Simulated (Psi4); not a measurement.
C$_{4}$H$_{12}$Cl$_{2}$Ga$_{2}$, singlet, at a GFN2-xTB geometry (such geometries of metal compounds can be far from the true shape); Psi4 with SVWN/STO-3G.

Input for Psi4:
```
memory 2 GB

molecule {
0 1
  Ga    1.69837342   -0.03679601   -0.00670503
  Ga   -1.69837342    0.03679601    0.00670503
  Cl    0.03461156    1.59294870   -0.00245489
  C     2.45233246   -0.05309901    1.87617664
  H     3.04544600   -0.95272704    2.06073793
  H     1.63910002   -0.02799986    2.60801407
  H     3.09646755    0.81151486    2.05661027
  C     2.43758086   -0.05313688   -1.89538195
  H     3.05304972   -0.93812240   -2.07676662
  H     3.05686215    0.82680913   -2.08852664
  H     1.61821274   -0.05614940   -2.62073296
  Cl   -0.03461156   -1.59294870    0.00245489
  C    -2.43758086    0.05313688    1.89538195
  H    -3.05686215   -0.82680913    2.08852664
  H    -3.05304972    0.93812240    2.07676662
  H    -1.61821274    0.05614940    2.62073296
  C    -2.45233246    0.05309901   -1.87617664
  H    -3.09646755   -0.81151486   -2.05661027
  H    -1.63910002    0.02799986   -2.60801407
  H    -3.04544600    0.95272704   -2.06073793
}

set basis sto-3g

energy('svwn')
print_variables()
```

Problem. Predict the main parts of the log of this Psi4 run.

Solution. 
```
   => Loading Basis Set <=

    Name: STO-3G
    Role: ORBITAL
    Keyword: BASIS

         ---------------------------------------------------------
                                   SCF
               by Justin Turney, Rob Parrish, Andy Simmonett
                          and Daniel G. A. Smith
                              RKS Reference
         ---------------------------------------------------------

  ==> Geometry <==

    Molecular point group: ci
    Full point group: Ci

    Geometry (in Angstrom), charge = 0, multiplicity = 1:

       Center              X                  Y                   Z               Mass
    ------------   -----------------  -----------------  -----------------  -----------------
         GA           1.698373420000    -0.036796010000    -0.006705030000    68.925573500000
         GA          -1.698373420000     0.036796010000     0.006705030000    68.925573500000
         CL           0.034611560000     1.592948700000    -0.002454890000    34.968852682000
         C            2.452332460000    -0.053099010000     1.876176640000    12.000000000000
         H            3.045446000000    -0.952727040000     2.060737930000     1.007825032230
         H            1.639100020000    -0.027999860000     2.608014070000     1.007825032230
         H            3.096467550000     0.811514860000     2.056610270000     1.007825032230
         C            2.437580860000    -0.053136880000    -1.895381950000    12.000000000000
         H            3.053049720000    -0.938122400000    -2.076766620000     1.007825032230
         H            3.056862150000     0.826809130000    -2.088526640000     1.007825032230
         H            1.618212740000    -0.056149400000    -2.620732960000     1.007825032230
         CL          -0.034611560000    -1.592948700000     0.002454890000    34.968852682000
         C           -2.437580860000     0.053136880000     1.895381950000    12.000000000000
         H           -3.056862150000    -0.826809130000     2.088526640000     1.007825032230
         H           -3.053049720000     0.938122400000     2.076766620000     1.007825032230
         H           -1.618212740000     0.056149400000     2.620732960000     1.007825032230
         C           -2.452332460000     0.053099010000    -1.876176640000    12.000000000000
         H           -3.096467550000    -0.811514860000    -2.056610270000     1.007825032230
         H           -1.639100020000     0.027999860000    -2.608014070000     1.007825032230
         H           -3.045446000000     0.952727040000    -2.060737930000     1.007825032230

  Running in ci symmetry.

  Rotational constants: A =      0.04046  B =      0.01765  C =      0.01679 [cm^-1]
  Rotational constants: A =   1212.95240  B =    529.13802  C =    503.31753 [MHz]
  Nuclear repulsion = 1343.031027337510750

  Charge       = 0
  Multiplicity = 1
  Electrons    = 132
  Nalpha       = 66
  Nbeta        = 66

  ==> Algorithm <==

  SCF Algorithm Type is DF.
  DIIS enabled.
  MOM disabled.
  Fractional occupation disabled.
  Guess Type is SAD.
  Energy threshold   = 1.00e-06
  Density threshold  = 1.00e-06
  Integral threshold = 1.00e-12

  ==> Primary Basis <==

  Basis Set: STO-3G
    Blend: STO-3G
    Number of shells: 50
    Number of basis functions: 86
    Number of Cartesian functions: 88
    Spherical Harmonics?: true
    Max angular momentum: 2

  ==> DFT Potential <==

   => LibXC <=

    Version 7.1.2
    S. Lehtola, C. Steigemann, M. J. T. Oliveira, and M. A. L. Marques,  SoftwareX 7, 1–5 (2018) (10.1016/j.softx.2017.11.002)

   => Composite Functional: SVWN <=

    Slater exchange
    Vosko, Wilk & Nusair (VWN5_RPA)
    P. A. M. Dirac,  Math. Proc. Cambridge Philos. Soc. 26, 376 (1930) (10.1017/S0305004100016108)
    F. Bloch,  Z. Phys. 57, 545 (1929) (10.1007/BF01340281)
    S. H. Vosko, L. Wilk, and M. Nusair,  Can. J. Phys. 58, 1200 (1980) (10.1139/p80-159)

    Deriv               =              1
[...]
    Number of shells: 368
    Number of basis functions: 1304
    Number of Cartesian functions: 1648
    Spherical Harmonics?: true
    Max angular momentum: 5

  Minimum eigenvalue in the overlap matrix is 2.2848428873E-01.
  Reciprocal condition number of the overlap matrix is 9.7171330382E-02.
    Using symmetric orthogonalization.

  ==> Pre-Iterations <==

  SCF Guess: Superposition of Atomic Densities via on-the-fly atomic UHF (no occupation information).

   -------------------------
    Irrep   Nso     Nmo
   -------------------------
     Ag        43      43
     Au        43      43
   -------------------------
    Total      86      86
   -------------------------

  ==> Iterations <==

                           Total Energy        Delta E     RMS |[F,P]|

   @DF-RKS iter SAD: -4858.99042902018937   -4.85899e+03   0.00000e+00
   @DF-RKS iter   1: -4862.69931523191372   -3.70889e+00   1.97550e-02 DIIS/ADIIS
   @DF-RKS iter   2: -4771.51934602081838    9.11800e+01   9.58265e-02 DIIS/ADIIS
   @DF-RKS iter   3: -4848.82250070900682   -7.73032e+01   7.77407e-02 DIIS/ADIIS
   @DF-RKS iter   4: -4864.20789874773345   -1.53854e+01   6.57358e-03 DIIS/ADIIS
   @DF-RKS iter   5: -4859.45377610864216    4.75412e+00   5.62239e-02 DIIS/ADIIS
   @DF-RKS iter   6: -4863.87146898424817   -4.41769e+00   1.53221e-02 DIIS/ADIIS
   @DF-RKS iter   7: -4864.28593870531040   -4.14470e-01   8.25089e-03 DIIS/ADIIS
   @DF-RKS iter   8: -4864.40299583862725   -1.17057e-01   4.06304e-03 DIIS/ADIIS
   @DF-RKS iter   9: -4864.44335113481065   -4.03553e-02   1.00998e-03 DIIS/ADIIS
   @DF-RKS iter  10: -4864.44485250988419   -1.50138e-03   8.02448e-04 DIIS/ADIIS
   @DF-RKS iter  11: -4864.44689283245316   -2.04032e-03   3.00464e-05 DIIS
   @DF-RKS iter  12: -4864.44689452287093   -1.69042e-06   1.95332e-05 DIIS
   @DF-RKS iter  13: -4864.44689568846297   -1.16559e-06   1.99740e-06 DIIS
   @DF-RKS iter  14: -4864.44689569689854   -8.43556e-09   8.45852e-07 DIIS
  Energy and wave function converged.

  ==> Post-Iterations <==

   Electrons on quadrature grid:
      Ntotal   =  131.9999796426 ; deviation = -2.036e-05

    Orbital Energies [Eh]
    ---------------------

    Doubly Occupied:

[...]
    Virtual:

[...]
    Final Occupation by Irrep:
             Ag    Au
    DOCC [    33,   33 ]
    NA   [    33,   33 ]
    NB   [    33,   33 ]

  @DF-RKS Final Energy: -4864.44689569689854

   => Energetics <=

    Nuclear Repulsion Energy =           1343.0310273375107499
    One-Electron Energy =               -9471.5584842786338413
    Two-Electron Energy =                3488.9079678196126224
    DFT Exchange-Correlation Energy =    -224.8274065753871866
    Empirical Dispersion Energy =           0.0000000000000000
    VV10 Nonlocal Energy =                  0.0000000000000000
    Total Energy =                      -4864.4468956968985367

Computation Completed

Properties will be evaluated at   0.000000,   0.000000,   0.000000 [a0]

Properties computed using the SCF density matrix

 Multipole Moments:

 ------------------------------------------------------------------------------------
     Multipole            Electronic (a.u.)      Nuclear  (a.u.)        Total (a.u.)
 ------------------------------------------------------------------------------------

 L = 1.  Multiply by 2.5417464519 to convert [e a0] to [Debye]
 Dipole X            :          0.0000000           -0.0000000           -0.0000000
 Dipole Y            :          0.0000000           -0.0000000           -0.0000000
 Dipole Z            :          0.0000000            0.0000000            0.0000000
 Magnitude           :                                                    0.0000000

 ------------------------------------------------------------------------------------

  Variable Map:
  ----------------------------------------------------------------------------
[...]
  Array Variable Map:
  ----------------------------------------------------------------------------
[...]
[...]
```
